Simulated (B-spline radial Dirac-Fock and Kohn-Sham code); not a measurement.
**X-ray emission lines of Fr⁶⁸⁺**

System: Fr⁶⁸⁺, configuration [Ar] 3d1.

These are calculated numbers from an atomic code on a B-spline grid; the model is relaxed Dirac-Fock hole states (ΔSCF) with Breit and QED corrections and a finite nucleus. A line energy is the difference of two single-hole energies; the list is a selection of electric-dipole transitions between resolved j subshells. No correlation.

```csv
line,energy (keV),wavelength (Å)
Kβ1 (K-M3),98.379,0.12603
Kβ3 (K-M2),97.616,0.12701
Kα1 (K-L3),86.275,0.14371
Kα2 (K-L2),83.352,0.14875
Lβ3 (L1-M3),15.716,0.78891
Lβ4 (L1-M2),14.953,0.82915
Lη (L2-M1),13.981,0.88683
Lℓ (L3-M1),11.058,1.1212
```
